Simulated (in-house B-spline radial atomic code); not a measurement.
Orbital energies and mean radii along the 111-electron series, configuration [Rn] 5f14 6d10 7s1. The effective charge is n√(-2ε), a non-relativistic measure. Computed with an all-electron radial atomic-structure program (B-spline basis): Dirac-Hartree-Fock, average of the configuration, finite nuclei.

For ions that NIST doesn't list, the configuration is carried over from the isoelectronic series.

```json
{"ion": "Rg", "Z": "111", "energy of 6p1/2 (Eh)": "-3.7867", "mean radius of 6p1/2 (bohr)": "1.0363", "energy of 5f7/2 (Eh)": "-2.7269", "mean radius of 5f7/2 (bohr)": "0.73963", "effective charge of 6p1/2": "16.512"}
{"ion": "Cn+", "Z": "112", "energy of 6p1/2 (Eh)": "-4.4662", "mean radius of 6p1/2 (bohr)": "1.007", "energy of 5f7/2 (Eh)": "-3.4332", "mean radius of 5f7/2 (bohr)": "0.7192", "effective charge of 6p1/2": "17.932"}
{"ion": "Fl3+", "Z": "114", "energy of 6p1/2 (Eh)": "-6.0636", "mean radius of 6p1/2 (bohr)": "0.95105", "energy of 5f7/2 (Eh)": "-5.0843", "mean radius of 5f7/2 (bohr)": "0.68196", "effective charge of 6p1/2": "20.894"}
{"ion": "Mc4+", "Z": "115", "energy of 6p1/2 (Eh)": "-6.9624", "mean radius of 6p1/2 (bohr)": "0.92462", "energy of 5f7/2 (Eh)": "-6.0082", "mean radius of 5f7/2 (bohr)": "0.66497", "effective charge of 6p1/2": "22.39"}
{"ion": "Lv5+", "Z": "116", "energy of 6p1/2 (Eh)": "-7.922", "mean radius of 6p1/2 (bohr)": "0.89927", "energy of 5f7/2 (Eh)": "-6.9901", "mean radius of 5f7/2 (bohr)": "0.64893", "effective charge of 6p1/2": "23.883"}
{"ion": "Ts6+", "Z": "117", "energy of 6p1/2 (Eh)": "-8.9402", "mean radius of 6p1/2 (bohr)": "0.87495", "energy of 5f7/2 (Eh)": "-8.0267", "mean radius of 5f7/2 (bohr)": "0.63377", "effective charge of 6p1/2": "25.371"}
{"ion": "Og7+", "Z": "118", "energy of 6p1/2 (Eh)": "-10.016", "mean radius of 6p1/2 (bohr)": "0.85163", "energy of 5f7/2 (Eh)": "-9.1155", "mean radius of 5f7/2 (bohr)": "0.61942", "effective charge of 6p1/2": "26.854"}
```

Task: How does the screening of 6p1/2 change?

Result: Z less the effective charge goes from 94.49 at Z = 111 to 91.15 at Z = 118.

Cost: 7 timed runs behind this took 1.7 to 2.5 s of wall time each (median 1.8 s), on one thread (processor not recorded).
